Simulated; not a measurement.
The numbers below are computed, except where a source is named.
Rg I, configuration [Rn] 5f14 6d9 7s1 7p1 (a chosen configuration; the ground configuration is not known). Code: a radial shooting solver on a logarithmic mesh with Libxc functionals. Model: Dirac Kohn-Sham, LDA (Slater exchange, Perdew-Wang correlation), spin-unpolarised, spherical densities, point nucleus; open shells are shared between the two j in proportion to 2j + 1.

Unscreened Slater integrals over Kohn-Sham orbitals (hartree). Large and small components are both included.

integral,value
"F0(7p3/2,7p3/2)",0.19532
"F2(7p3/2,7p3/2)",0.10112
"F0(7p3/2,7p1/2)",0.22598
"G2(7p3/2,7p1/2)",0.097034
"F0(7p3/2,6d5/2)",0.24868
"F2(7p3/2,6d5/2)",0.072218
"G1(7p3/2,6d5/2)",0.035813
"G3(7p3/2,6d5/2)",0.026534
"F0(7p3/2,7s1/2)",0.24060
"G1(7p3/2,7s1/2)",0.087919
"F0(7p1/2,7p1/2)",0.28225
"F0(7p1/2,6d5/2)",0.33867
"G3(7p1/2,6d5/2)",0.077539
"F0(7p1/2,7s1/2)",0.31569
"G1(7p1/2,7s1/2)",0.20020
"F0(6d5/2,6d5/2)",0.48800
"F2(6d5/2,6d5/2)",0.25474
"F4(6d5/2,6d5/2)",0.16888
"F0(6d5/2,7s1/2)",0.40875
"G2(6d5/2,7s1/2)",0.15532
"F0(7s1/2,7s1/2)",0.36656

Time and hardware: the calculation behind this took 0.32 s of wall time on one thread (processor not recorded).
